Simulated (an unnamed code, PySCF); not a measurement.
C2H5O2, SMILES CC(O)=[OH+], charge +1.

Geometry: B3LYP-D3(BJ)/def2-SVP. The isomer is the one that the SMILES or the coordinates give; other isomers of the formula were not compared. The values are those of a single conformer.

Vertical ionisation energy (IE) and electron affinity (EA) in eV. Rows of orbital energies are one-electron estimates. Where ΔSCF, EOM or ADC give a negative EA the extra electron is unbound and the value depends on the basis.

```json
[
 {"level": "−ε(HOMO), −ε(LUMO), M06-2X/def2-TZVPD (PySCF)", "IE": "18.70", "EA": "6.32"},
 {"level": "−ε(HOMO), −ε(LUMO), PBE/def2-TZVPD (PySCF)", "IE": "15.42", "EA": "8.50"},
 {"level": "ΔSCF, CAM-B3LYP/def2-SVPD (unnamed code), final states of multiplicity 2 and 2", "IE": "19.91", "EA": "5.18"},
 {"level": "ΔSCF, PBE/def2-SVPD (unnamed code), final states of multiplicity 2 and 2", "IE": "19.17", "EA": "4.94"}
]
```

What vertical singlet–triplet gap does ΔSCF give with CAM-B3LYP/def2-SVPD (unnamed code) and with PBE/def2-SVPD (unnamed code)? (An estimate is asked for; the answer gives what the named calculation found.)

6.80 and 6.58 eV (triplet above singlet where positive).
